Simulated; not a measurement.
Consider the redistribution: `FC1([SeH])C[SiH2]1` + `[CH3][AlH][SiH2]F` → `[CH3][AlH][SiH2][SeH]` + `FC1(F)C[SiH2]1`.

Program: an electronic-structure code. Geometries: PBE0-D4/def2-TZVP. ΔE: electronic, gas phase. CCSD(T)/CBS is the MP2 limit (def2-TZVPP, def2-QZVPP) plus CCSD(T) − MP2 in def2-TZVPP, frozen cores. Functionals use def2-TZVPP. For Se outer-core shells are correlated without core-valence functions, which leaves a few kJ/mol of doubt a bond. Scalar relativity is left out up to krypton. Each species was taken in one conformer, which may not be the lowest.

`FC1([SeH])C[SiH2]1`:

Z-matrix (Å, degrees):
```
C
Se 1 1.922
C 1 1.528 2 113.3
F 1 1.372 2 113.6 3 132.2
Si 1 1.863 2 119.4 3 -74.2
H 2 1.470 1 95.9 3 147.6
H 3 1.088 1 112.4 2 139.2
H 3 1.085 1 118.6 2 3.9
H 5 1.477 1 118.3 2 -154.8
H 5 1.475 1 119.3 2 -4.0
```

`[CH3][AlH][SiH2]F`:

```xyz
10

C    -1.295    0.835    1.156
Al    0.521    0.555    0.503
Si    0.966   -1.051   -1.323
F    -0.403   -1.758   -1.813
H    -1.740   -0.112    1.479
H    -1.936    1.211    0.351
H    -1.349    1.540    1.989
H     1.767    1.340    1.109
H     1.574   -0.412   -2.528
H     1.896   -2.149   -0.923
```

`[CH3][AlH][SiH2][SeH]`:

Cartesian coordinates in Å:
```
C -0.063 -2.371 0.367
Al 0.782 -0.617 0.238
Si -0.518 1.393 -0.330
Se 0.951 3.153 -0.313
H -0.016 -2.731 1.402
H 0.478 -3.107 -0.238
H -1.110 -2.378 0.059
H 2.341 -0.457 0.513
H -1.623 1.653 0.640
H -1.167 1.295 -1.671
H -0.054 4.166 -0.667
```

`FC1(F)C[SiH2]1`:

Z-matrix (Å, degrees):
```
C
F 1 1.351
C 1 1.512 2 115.4
F 1 1.351 2 108.7 3 -131.5
Si 1 1.870 2 122.2 3 77.1
H 3 1.086 1 115.0 2 -131.9
H 3 1.086 1 115.1 2 3.6
H 5 1.477 1 119.2 2 -3.0
H 5 1.477 1 119.3 2 150.6
```

Question: Is it downhill or uphill in electronic energy at CCSD(T)/CBS, and by how much? (Best estimate.)

Answer: the program gave: Uphill: ΔE = +85.2 kJ/mol.

Question: What do these levels give: CAM-B3LYP-D4, revPBE, r2SCAN, SCS-MP2/def2-TZVPP, HF/CBS(def2), MP2/CBS(def2)? (An estimate is asked.)

Answer: The calculation gave: CAM-B3LYP-D4 78.8, revPBE 64.2, r2SCAN 70.7, SCS-MP2/def2-TZVPP 92.8, HF/CBS(def2) 76.6, MP2/CBS(def2) 96.3 kJ/mol.

Largest T1 diagnostic among the species: 0.013.

In def2-TZVPP, CCSD(T) changes the Hartree–Fock value by +9.4 kJ/mol (the triples alone add +0.5 kJ/mol) and MP2 changes it by +20.4 kJ/mol. Leaving LDA and LC-ωPBE aside and taking each functional with its dispersion term where it has one, the values, not all of them listed here, spread over 17.2 kJ/mol, from HSE06-D4 to B2PLYP. LDA lies −3.1 kJ/mol from PBE without D4. At CCSD(T), def2-SVP lies −32.9 kJ/mol from the extrapolated value and def2-TZVPP −2.6 kJ/mol.

Wall times of runs on species here (9 to 11 atoms): LC-wPBE/def2-TZVPP single point (4 runs), 2.8 to 3.8 s each; CAM-B3LYP-D4/def2-TZVPP single point (4 runs), 3.8 to 5 s each; B3LYP-D4/def2-TZVPP single point (4 runs), 6 to 6.5 s each; MP2/def2-QZVPP single point (4 runs), 23 to 31 s each; PBE0-D4/def2-TZVP relaxation (4 runs), 29 s to 3.3 min each; CCSD(T)/def2-TZVPP single point (4 runs), 1.7 to 4.7 min each. They ran on 2 to 4 threads of Arm Neoverse V1 or Arm Neoverse V2 (where recorded). Some hosts were shared, and the program was a development build.
